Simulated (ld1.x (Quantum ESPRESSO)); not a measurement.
Transferability test, ultrasoft potential for americium

| Quantity | Value |
| --- | --- |
| Element | americium |
| Generator | ld1.x (Quantum ESPRESSO) 7.5 |
| Type | ultrasoft |
| Functional | PBE |
| Relativity | scalar-relativistic |
| Frozen core | [Xe] 4f14 5d10 5f7 |
| Valence charge | 10 |
| Reference configuration | 6s2 6p6 6d0.5 7s1.5 7p0 |
| Partial waves | 6s (bound): rcut 2.00, rcutus 2.30 bohr; 7s (bound): rcut 2.00, rcutus 2.30 bohr; 6p (bound): rcut 2.30, rcutus 2.60 bohr; 7p (bound, empty): rcut 2.30, rcutus 2.60 bohr; 6d (bound): rcut 2.55, rcutus 3.50 bohr; 6d channel at 4.4 Ry: rcut 2.55, rcutus 3.50 bohr |
| Local potential | all-electron potential smoothed inside 1.90 bohr (lloc = -1) |
| Core correction | Bessel-smoothed model core inside 2.35 bohr |
| Augmentation charge | built from norm-conserving waves at rcut, not smoothed further |

Energies are relative to the spin-unpolarised reference configuration 6s2 6p6 6d0.5 7s1.5 7p0; without spin polarisation the order of configurations can differ from experiment. Not all tests gave a result: test run stopped at test 5 of 7 (negative rho).

Its overlap operator is not positive definite in a basis up to 400 Ry (lowest eigenvalue s -0.0022), so the file is unfit for use: the generalised eigenproblem breaks down once the basis is large enough, and its test numbers describe a broken file.

| valence configuration | charge | ΔE all-electron (eV) | error AE − PS (meV) |
| --- | --- | --- | --- |
| 6s2 6p6 6d0 7s2 7p0 | 0 | -1.356 | -558 |
| 6s2 6p6 6d0 7s1 7p0 | +1 | 5.036 | +81 |
| 6s2 6p6 6d0 7s0 7p0 | +2 | 16.912 | +1189 |
| 6s2 6p6 6d0 7s1 7p1 | 0 | 1.709 | +227 |

An occupied level of the Bessel-basis test differs from the generator's by 0.42 Ry, so cutoffs and ghosts were not judged.  The potential misses its own reference levels by up to 0.9 eV.

The run behind this took 2.7 s (wall time) on one thread (processor not recorded).
